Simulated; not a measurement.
Reaction (substitution at a C–C bond): `O=C(/C=C/O)C(F)(F)F` + `OBF` → `FBOC(F)(F)F` + `O=C/C=C\O`

Computed with an electronic-structure code on PBE0-D4/def2-TZVP structures; ΔE is electronic, products minus reactants. CCSD(T)/CBS adds triple-zeta CCSD(T) − MP2 to the extrapolated MP2 energy (def2 sets, frozen cores). This one scheme is used for every species. Double bonds are as drawn, so ΔE can hold a change between cis and trans. Functionals use def2-TZVPP. One conformer a species, not always the lowest.

| level | ΔE (eV) |
| --- | --- |
| LDA (SPW92) | -0.39 |
| revPBE | -0.16 |

What does CCSD(T)/CBS give? (Estimate.)

Computed: -0.15 eV. The listed levels differ from it by -0.24, -0.01 eV.

What do rigid-rotor, harmonic-oscillator terms from PBE0-D4/def2-TZVP frequencies (298.15 K, 1 bar) make of the CCSD(T)/CBS value? (Estimate.)

The calculation gave: ΔZPE = +0.01 eV, ΔH = -0.17 eV, ΔS = -14 J/(mol·K), ΔG = -0.13 eV. Modes under 50 cm⁻¹ make the entropy rough.

Largest T1 diagnostic among the species: 0.018.

In def2-TZVPP, CCSD(T) changes the Hartree–Fock value by +0.03 eV (the triples alone add −0.02 eV) and MP2 changes it by +0.04 eV. From BLYP to BHLYP (50 % exact exchange), in def2-TZVPP and without D4, ΔE moves by −0.06 eV. Leaving LDA and LC-ωPBE aside and taking each functional with its dispersion term where it has one, the values, not all of them listed here, spread over 0.11 eV, from r2SCAN0-D4 to BLYP-D4. LDA lies −0.18 eV from PBE without D4.

CCSD(T)/CBS has its own doubt, a few kJ/mol and more with outer-core shells, so smaller differences from it don't rank the levels.

Wall-clock times of runs on species here (5 to 12 atoms): BLYP-D4/def2-TZVPP single point (4 runs), 1.2 to 6.5 s each on 2 to 4 threads, plus one NVIDIA H100 GPU for one of the runs; PBE0-D4/def2-TZVP vibrational analysis (4 runs), 33 s to 2.3 min each on 2 to 4 threads, plus one NVIDIA H100 GPU for one of the runs. They ran on AMD EPYC 7R13 or Intel Xeon Platinum 8488C (where recorded). Some hosts and some GPUs were shared with other jobs. The program was a development build.
